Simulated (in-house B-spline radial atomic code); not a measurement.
Ionisation energies with and without relativity, with size and susceptibility from the Dirac run. Dirac energy differences include first-order Breit, QED and recoil terms. NIST's values go from ground level to ground level; the uncertainty of those that are theory runs from under 0.1 % in few-electron ions to several per cent in heavy many-electron ones. Computed with a B-spline radial code for spherical atoms: non-relativistic Hartree-Fock and Dirac-Hartree-Fock, averages of the configuration (point nuclei without relativity, finite nuclei with it).

For ions that NIST doesn't list, the configuration is carried over from the isoelectronic series.

Some pairs differ by more than the removed electron.

```json
{"ion": "B", "configuration": "[He] 2s2 2p1", "configuration after": "[He] 2s2", "ionisation non-relativistic (eV)": "7.932", "ionisation Dirac Breit and QED (eV)": "7.929", "tabulated value (eV)": "8.298019", "tabulated kind": "measured", "radius at density 0.001 (bohr)": "3.901", "diamagnetic susceptibility (10⁻⁶ cm³/mol)": "-12.55"}
{"ion": "K", "configuration": "[Ar] 4s1", "configuration after": "[Ne] 3s2 3p6", "ionisation non-relativistic (eV)": "4.006", "ionisation Dirac Breit and QED (eV)": "4.020", "tabulated value (eV)": "4.340664", "tabulated kind": "measured", "radius at density 0.001 (bohr)": "4.348", "diamagnetic susceptibility (10⁻⁶ cm³/mol)": "-40.347"}
{"ion": "Ni", "configuration": "[Ar] 3d8 4s2", "configuration after": "[Ar] 3d9", "ionisation non-relativistic (eV)": "6.115", "ionisation Dirac Breit and QED (eV)": "6.618", "tabulated value (eV)": "7.639878", "tabulated kind": "measured", "radius at density 0.001 (bohr)": "4.435", "diamagnetic susceptibility (10⁻⁶ cm³/mol)": "-29.496"}
{"ion": "Zn", "configuration": "[Ar] 3d10 4s2", "configuration after": "[Ar] 3d10 4s1", "ionisation non-relativistic (eV)": "7.635", "ionisation Dirac Breit and QED (eV)": "7.786", "tabulated value (eV)": "9.394197", "tabulated kind": "measured", "radius at density 0.001 (bohr)": "4.313", "diamagnetic susceptibility (10⁻⁶ cm³/mol)": "-27.234"}
{"ion": "Sr", "configuration": "[Kr] 5s2", "configuration after": "[Kr] 5s1", "ionisation non-relativistic (eV)": "4.678", "ionisation Dirac Breit and QED (eV)": "4.748", "tabulated value (eV)": "5.694867", "tabulated kind": "measured", "radius at density 0.001 (bohr)": "5.328", "diamagnetic susceptibility (10⁻⁶ cm³/mol)": "-58.862"}
{"ion": "Sn", "configuration": "[Kr] 4d10 5s2 5p2", "configuration after": "[Kr] 4d10 5s2 5p1", "ionisation non-relativistic (eV)": "6.418", "ionisation Dirac Breit and QED (eV)": "6.366", "tabulated value (eV)": "7.343918", "tabulated kind": "measured", "radius at density 0.001 (bohr)": "4.786", "diamagnetic susceptibility (10⁻⁶ cm³/mol)": "-49.247"}
{"ion": "Sm", "configuration": "[Xe] 4f6 6s2", "configuration after": "[Xe] 4f6 6s1", "ionisation non-relativistic (eV)": "4.451", "ionisation Dirac Breit and QED (eV)": "4.682", "tabulated value (eV)": "5.643722", "tabulated kind": "measured", "radius at density 0.001 (bohr)": "5.372", "diamagnetic susceptibility (10⁻⁶ cm³/mol)": "-71.359"}
{"ion": "Er", "configuration": "[Xe] 4f12 6s2", "configuration after": "[Xe] 4f12 6s1", "ionisation non-relativistic (eV)": "4.706", "ionisation Dirac Breit and QED (eV)": "5.028", "tabulated value (eV)": "6.1077", "tabulated kind": "measured", "radius at density 0.001 (bohr)": "5.216", "diamagnetic susceptibility (10⁻⁶ cm³/mol)": "-63.22"}
{"ion": "Fr", "configuration": "[Rn] 7s1", "configuration after": "[Xe] 4f14 5d10 6s2 6p6", "ionisation non-relativistic (eV)": "3.199", "ionisation Dirac Breit and QED (eV)": "3.582", "tabulated value (eV)": "4.072741", "tabulated kind": "measured", "radius at density 0.001 (bohr)": "4.838", "diamagnetic susceptibility (10⁻⁶ cm³/mol)": "-84.036"}
{"ion": "Fm", "configuration": "[Rn] 5f12 7s2", "configuration after": "[Rn] 5f12 7s1", "ionisation non-relativistic (eV)": "4.413", "ionisation Dirac Breit and QED (eV)": "5.328", "tabulated value (eV)": "6.5", "tabulated kind": "semi-empirical", "radius at density 0.001 (bohr)": "5.132", "diamagnetic susceptibility (10⁻⁶ cm³/mol)": "-72.842"}
{"ion": "Mt", "configuration": "[Rn] 5f14 6d7 7s2", "configuration after": "[Rn] 5f14 6d6 7s2", "ionisation non-relativistic (eV)": "13.192", "ionisation Dirac Breit and QED (eV)": "8.934", "tabulated value (eV)": "-", "tabulated kind": "-", "radius at density 0.001 (bohr)": "4.558", "diamagnetic susceptibility (10⁻⁶ cm³/mol)": "-65.054"}
{"ion": "Mc", "configuration": "[Rn] 5f14 6d10 7s2 7p3", "configuration after": "[Rn] 5f14 6d10 7s2 7p2", "ionisation non-relativistic (eV)": "6.925", "ionisation Dirac Breit and QED (eV)": "7.476", "tabulated value (eV)": "-", "tabulated kind": "-", "radius at density 0.001 (bohr)": "4.924", "diamagnetic susceptibility (10⁻⁶ cm³/mol)": "-76.52"}
```

Time and hardware: 48 timed runs behind this took 0.02 to 3.2 s of wall time each (median 0.32 s), on one thread (processor not recorded).
